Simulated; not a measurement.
Harmonic frequencies (cm⁻¹) at PBE0-D4/def2-TZVP from the program: 56, 92, 114, 171, 200, 243, 272, 300, 327, 618, 687, 734, 770, 838, 1132, 1180, 1210, 1482, 1495, 1501, 1563, 3007, 3071, 3077, 3610, 3713, 3916.

Each molecule was computed in one conformer, which needn't be the lowest.

Problem. Which molecule is it?
A. `C=[CH][Ga]([CH3])[F]`
B. `C=[CH][Ga]([F])[F]`
C. `[OH][Ga]([SH])[O][SiH3]`
D. `C[O][Ga]([NH2])[OH]`

Solution. D.

Wall times of runs on species here: PBE0-D4/def2-TZVP vibrational analysis (4 runs), 58 s to 3.4 min each. They ran on 4 threads of various Arm Neoverse and Intel Xeon processors. Shared hosts; development build.
